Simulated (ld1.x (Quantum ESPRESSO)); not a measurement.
## Before and after: TM potential for astatine (At)

At, norm-conserving Troullier–Martins (Kleinman–Bylander form), made with ld1.x (Quantum ESPRESSO) 7.5 (revPBE, non-relativistic). Core [Xe] 4f14, reference 5d10 6s1 6p6. Waves: 6p (bound): rc 2.05 bohr; 5d (bound): rc 1.75 bohr; 6s (bound): rc 1.75 bohr. Local part: the s channel. Core correction: none.

Change: wave 6p (bound): rc 2.05 bohr becomes 6p (bound): rc 1.76 bohr.

Cutoffs: the cutoffs (Ry, on a coarse ladder) from which the occupation-weighted sum of valence levels, in a spherical-Bessel basis at the reference potential, stays within 10 and 1 mRy of its value at 400 Ry; they do not see the model core or the augmentation charge, which bear on the density cutoff. Errors are all-electron minus pseudo energies relative to the spin-unpolarised reference configuration.

**Question.** What does the change do?

**Answer.** The potential gets harder (70 Ry and 110 Ry → 70 Ry and 140 Ry); a bound ghost appears in p, which as a rule spoils a file; of the 7 tests that both files solve, the error grows in 1 and shrinks in 3 by more than 15 % and 0.3 meV (median size 3.2 → 2.1 meV). A smaller radius makes the pseudo-wave follow the all-electron one further in, where it bends more sharply, so more plane waves are needed.

```csv
quantity,base,changed
"cutoff, loose",70 Ry,70 Ry
"cutoff, tight",110 Ry,140 Ry
loose cutoff by channel (10 mRy a level),"p 10 Ry, d 55 Ry, s 25 Ry","p 35 Ry, d 55 Ry, s 25 Ry"
bound ghosts,none,p
"error for 5d10 6s2 6p5, meV [ΔE -8.26 eV]",-1.3,+0.9
"error for 5d10 6s2 6p4, meV [ΔE 2.25 eV]",-4.1,-0.3
"error for 5d10 6s2 6p3, meV [ΔE 20.79 eV]",-3.2,+3.3
"error for 5d10 6s2 6p4.5, meV [ΔE -3.96 eV]",-3.1,-0.3
"error for 5d10 6s1 6p5, meV [ΔE 10.98 eV]",+1.9,+2.1
"error for 5d9 6s2 6p6, meV [ΔE 31.59 eV]",-262,-228
"error for 5d10 6s2 6p1, meV [ΔE 84.41 eV]",+26,+37
```

 A true bound ghost makes a file unfit for plane-wave use even where its test errors are small: the radial tests pick states by their node count and pass the ghost by.

Cost: of two timed runs behind this, the shorter took 2.2 s of wall time and the longer 2.3 s, on one thread (processor not recorded).
